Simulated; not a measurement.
`B[SiH](F)CC` at its PBE0-D4/def2-TZVP geometry, where that method's forces vanish. Charge 0, multiplicity 1.

```xyz
13

B    -2.0456   -0.3707   -1.5300
Si   -0.6582    0.5942   -0.4521
F     0.1946    1.6305   -1.3468
C     0.5457   -0.5747    0.3789
C     1.6205    0.1410    1.1945
H    -2.7556   -1.1644   -0.9813
H    -2.2171   -0.2019   -2.7007
H    -1.3462    1.4173    0.5890
H    -0.0421   -1.2468    1.0153
H     1.0067   -1.2096   -0.3857
H     2.3083   -0.5703    1.6585
H     2.2112    0.8128    0.5681
H     1.1778    0.7426    1.9924
```

(1) What forces (eV/Å) does PBE-D4/def2-TZVPP give on these atoms? (Best estimate.)

Answers

(1) Computed: 
```
B1   0.071  0.061  0.091
Si2 -0.377 -0.314  0.020
F3   0.329  0.402 -0.319
C4   0.010 -0.036  0.037
C5   0.002  0.021  0.003
H6  -0.080 -0.090  0.056
H7  -0.016  0.014 -0.130
H8  -0.087  0.086  0.143
H9  -0.114 -0.134  0.107
H10  0.073 -0.126 -0.146
H11  0.143 -0.139  0.092
H12  0.123  0.134 -0.111
H13 -0.076  0.121  0.157
```

Wall-clock times of runs on this molecule (13 atoms): PBE-D4/def2-TZVPP single point, 2.5 s; PBE0-D4/def2-TZVPP single point, 2.7 s; PBE0-D4/def2-TZVP relaxation, 27 s. They ran on 4 threads of Arm Neoverse V2. The hosts were shared, and the program was a development build.
